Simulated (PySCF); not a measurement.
Simulated outer-valence photoelectron spectrum of `Clc1cn[se]n1`. Method: EOM-IP-CCSD/aug-cc-pVDZ in PySCF, restricted Hartree–Fock reference, 18 core orbitals frozen, non-relativistic, gas phase, PBE0-D3(BJ)/def2-SVP geometry.

Each root has a Gaussian of 0.6 eV full width with its one-hole share as area; cross sections and vibrations are left out, and the highest printed point is 100.

| ionisation energy (eV) | intensity |
| --- | --- |
| 8.6 | 0 |
| 8.8 | 2 |
| 9.0 | 9 |
| 9.2 | 29 |
| 9.4 | 51 |
| 9.6 | 47 |
| 9.8 | 24 |
| 10.0 | 7 |
| 10.2 | 4 |
| 10.4 | 16 |
| 10.6 | 40 |
| 10.8 | 62 |
| 11.0 | 74 |
| 11.2 | 91 |
| 11.4 | 100 |
| 11.6 | 77 |
| 11.8 | 51 |
| 12.0 | 52 |
| 12.2 | 57 |
| 12.4 | 50 |
| 12.6 | 51 |
| 12.8 | 54 |
| 13.0 | 37 |
| 13.2 | 17 |
| 13.4 | 18 |
| 13.6 | 38 |
| 13.8 | 52 |
| 14.0 | 38 |
| 14.2 | 16 |
| 14.4 | 7 |
| 14.6 | 17 |
| 14.8 | 39 |
| 15.0 | 49 |
| 15.2 | 33 |
| 15.4 | 12 |
| 15.6 | 2 |
| 15.8 | 0 |

Where are the maxima, and how many lines lie under the curve?

6 maxima, at 9.5, 11.4, 12.2, 12.7, 13.8 and 15.0 eV, from 8 lines. At this width some lines have no maximum of their own.

List the lines with their holes.

| E (eV) | leading hole (HF orbital) | area | Koopmans (eV) |
| --- | --- | --- | --- |
| 9.48 | HOMO | 0.96 | 9.71 |
| 10.80 | HOMO-2 | 0.94 | 12.53 |
| 11.29 | HOMO-1 | 0.94 | 11.86 |
| 11.49 | HOMO-3 | 0.94 | 12.96 |
| 12.16 | HOMO-4 | 0.95 | 13.37 |
| 12.79 | HOMO-5 | 0.93 | 13.85 |
| 13.80 | HOMO-6 | 0.94 | 15.47 |
| 14.97 | HOMO-7 | 0.88 | 16.62 |

The widest gap, 1.32 eV, lies between 9.48 and 10.80 eV. Only orbitals with −ε under 21 eV, eight at most, were ionised, so the high end of the curve may lack lines.

Time: 11 min. Hardware: one thread, Arm Neoverse V1, no GPU, on a shared host.
